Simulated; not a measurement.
Pb, 82 electrons, occupied as [Xe] 4f14 5d9.5 6s2 6p2 7p0.5 (fractional occupations, a model configuration).

Calculated with a radial shooting solver on a logarithmic mesh with Libxc functionals: Dirac Kohn-Sham, BLYP, spin-unpolarised, spherical densities, finite nucleus; open shells are shared between the two j in proportion to 2j + 1; Fermi nuclear charge, rms radius 5.5012 fm.

Energy parts (eV):
total: -569352.15
kinetic: 662072.01
electron-nucleus: -1440029.48
Hartree: 219244.45
exchange-correlation: -10639.13

Orbitals (lengths in bohr, moments of r in powers of bohr; <r^-3> diverges for s and p1/2; r(max) is where P^2 peaks; r(90%) holds 90 % of the orbital's charge):
| orbital | occ. | eigenvalue (eV) | <r> | r(max) | <r^-3> | r(90%) | small-component weight |
|---|---|---|---|---|---|---|---|
| 1s1/2 | 2 | -87930.55 | 0.01606 | 0.009845 | - | 0.0294 | 9.78e-02 |
| 2s1/2 | 2 | -15719.41 | 0.06692 | 0.05739 | - | 0.105 | 2.26e-02 |
| 2p1/2 | 2 | -15103.62 | 0.05487 | 0.04198 | - | 0.0918 | 2.27e-02 |
| 2p3/2 | 4 | -12913.76 | 0.06379 | 0.04969 | 23390 | 0.104 | 1.99e-02 |
| 3s1/2 | 2 | -3776.735 | 0.1740 | 0.1615 | - | 0.256 | 7.59e-03 |
| 3p1/2 | 2 | -3497.133 | 0.1644 | 0.1504 | - | 0.248 | 7.54e-03 |
| 3p3/2 | 4 | -3008.568 | 0.1807 | 0.1660 | 5523 | 0.270 | 6.75e-03 |
| 3d3/2 | 4 | -2546.116 | 0.1570 | 0.1289 | 969.6 | 0.244 | 6.64e-03 |
| 3d5/2 | 6 | -2442.125 | 0.1619 | 0.1331 | 791.4 | 0.251 | 6.42e-03 |
| 4s1/2 | 2 | -858.6189 | 0.3842 | 0.3628 | - | 0.551 | 2.62e-03 |
| 4p1/2 | 2 | -737.3119 | 0.3853 | 0.3603 | - | 0.560 | 2.52e-03 |
| 4p3/2 | 4 | -617.6807 | 0.4199 | 0.3919 | 1358 | 0.608 | 2.21e-03 |
| 4d3/2 | 4 | -419.3885 | 0.4246 | 0.3831 | 216.4 | 0.633 | 2.01e-03 |
| 4d5/2 | 6 | -397.0600 | 0.4357 | 0.3927 | 172.4 | 0.649 | 1.93e-03 |
| 4f5/2 | 6 | -140.3348 | 0.4508 | 0.3475 | 37.89 | 0.716 | 1.57e-03 |
| 4f7/2 | 8 | -135.3014 | 0.4571 | 0.3520 | 35.89 | 0.726 | 1.54e-03 |
| 5s1/2 | 2 | -148.5894 | 0.8532 | 0.7895 | - | 1.22 | 7.05e-04 |
| 5p1/2 | 2 | -107.0565 | 0.9108 | 0.8273 | - | 1.31 | 6.19e-04 |
| 5p3/2 | 4 | -84.5353 | 1.002 | 0.9041 | 251.8 | 1.45 | 5.22e-04 |
| 5d3/2 | 3.8 | -27.0359 | 1.263 | 1.050 | 26.46 | 1.91 | 3.33e-04 |
| 5d5/2 | 5.7 | -24.3812 | 1.309 | 1.082 | 20.47 | 1.98 | 3.11e-04 |
| 6s1/2 | 2 | -15.0983 | 2.242 | 1.933 | - | 3.28 | 1.08e-04 |
| 6p1/2 | 0.666667 | -7.1259 | 2.807 | 2.304 | - | 4.22 | 6.62e-05 |
| 6p3/2 | 1.33333 | -5.3242 | 3.214 | 2.617 | 18.97 | 4.85 | 4.96e-05 |
| 6d3/2 | 0 | -0.3180 | 12.11 | 10.33 | 0.09277 | 19.3 | 2.47e-06 |
| 6d5/2 | 0 | -0.3090 | 12.39 | 10.54 | 0.07098 | 19.6 | 2.30e-06 |
| 7s1/2 | 0 | -1.5239 | 7.315 | 5.951 | - | 11.0 | 9.98e-06 |
| 7p1/2 | 0.166667 | -0.6858 | 10.93 | 9.533 | - | 16.3 | 3.94e-06 |
| 7p3/2 | 0.333333 | -0.5954 | 11.98 | 10.43 | 1.013 | 17.6 | 3.29e-06 |

The highest occupied level is 7p3/2 at -0.595 eV. The configuration is held as typed, so some empty levels lie below it. Summed over all electrons, <r^2> = 144.2 bohr^2, which gives a Langevin (diamagnetic) susceptibility term of -114 x 10^-6 cm^3/mol. The density falls to 0.001 e/bohr^3 at r = 4.58 bohr. The electron density at the nucleus is 2.737e+06 e/bohr^3.

Timing: the calculation behind this took 0.24 s of wall time on one thread (processor not recorded).
